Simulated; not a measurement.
The numbers below are computed, except where a source is named.
Species: Fr79+. Configuration: [He] 2s2 2p3 4p1 (not the ground configuration).

Level of theory: Dirac Kohn-Sham, PBEsol, spin-unpolarised, spherical densities, point nucleus; open shells fill j = l - 1/2 first (a radial shooting solver on a logarithmic mesh with Libxc functionals).

Energy parts (hartree):
| part | energy |
|---|---|
| total | -13676.0616 |
| kinetic | 17695.3234 |
| electron-nucleus | -31856.4569 |
| Hartree | 612.6831 |
| exchange-correlation | -127.6112 |

Orbitals (lengths in bohr, moments of r in powers of bohr; r(max) is where P^2 peaks; r(90%) holds 90 % of the orbital's charge):
orbital  occ.  eigenvalue (hartree)    r(max)  r(90%)  small-component weight
1s1/2       2             -4058.823  0.008934  0.0272                1.12e-01
2s1/2       2             -985.2186   0.05195  0.0941                2.74e-02
2p1/2       2             -968.6560   0.03740  0.0815                2.73e-02
2p3/2       1             -854.5626   0.04538  0.0931                2.39e-02
4p1/2       1             -221.5059    0.2602   0.365                6.06e-03
4p3/2       0             -208.0941    0.2793   0.389                5.69e-03

The highest occupied level is 4p1/2 at -6027.5 eV. The density falls to 0.001 e/bohr^3 at r = 0.62 bohr. Summed over all electrons, <r^2> = 0.09357 bohr^2, which gives a Langevin (diamagnetic) susceptibility term of -0.0741 x 10^-6 cm^3/mol.

Run time: the calculation behind this took 0.06 s of wall time on one thread (processor not recorded).
